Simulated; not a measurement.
`C[O][Mg][CH3]` and `[CH3][Mg][O][SiH3]` differ in one atom or group.

PBE0-D4/def2-TZVP geometries, multiplicity 1. Each molecule was computed in one conformer, which needn't be the lowest.

```tsv
property	`C[O][Mg][CH3]`
HOMO energy (B3LYP/def2-TZVPP) / eV	-6.76
HOMO–LUMO gap (ωB97M-V/def2-TZVPP) / eV	9.83
HOMO energy (PBE/def2-TZVPP) / eV	-5.47
HOMO energy (ωB97M-V/def2-TZVPP) / eV	-9.42
size of the dipole moment (PBE/def2-TZVPP) / D	0.52
LUMO energy (PBE/def2-TZVPP) / eV	-1.44
```

Task: Give the same properties after the change, and the shifts. (Best estimate.)

Result: Computed: 
```tsv
property	`[CH3][Mg][O][SiH3]`	shift
HOMO energy (B3LYP/def2-TZVPP) / eV	-7.35	-0.59
HOMO–LUMO gap (ωB97M-V/def2-TZVPP) / eV	9.96	0.13
HOMO energy (PBE/def2-TZVPP) / eV	-6.39	-0.92
HOMO energy (ωB97M-V/def2-TZVPP) / eV	-9.81	-0.39
size of the dipole moment (PBE/def2-TZVPP) / D	2.25	1.73
LUMO energy (PBE/def2-TZVPP) / eV	-1.75	-0.31
```

With PBE0 the HOMO falls by 0.57 eV and the LUMO falls by 0.29 eV, so the gap widens by about 0.28 eV. PBE moves the HOMO by -0.92 eV and ωB97M-V by -0.39 eV. Dipoles are sizes alone; their direction can turn.

B3LYP here is the variant with VWN-RPA as its local correlation; programs differ in this.

Positive LUMOs are unbound, so they and the gaps depend on the basis.

Wall times of runs on species here (10 atoms): PBE0-D4/def2-TZVPP single point (2 runs), 2.7 to 3.2 s each; B97M-V/def2-TZVPP single point (2 runs), 7.5 to 13 s each; wB97M-V/def2-TZVPP single point (2 runs), 12 to 14 s each; PBE0-D4/def2-TZVP relaxation (2 runs), 16 to 24 s each; PBE0-D4/def2-TZVP vibrational analysis (2 runs), 2.2 to 2.4 min each. They ran on 2 threads (processor not recorded). The program was a development build.
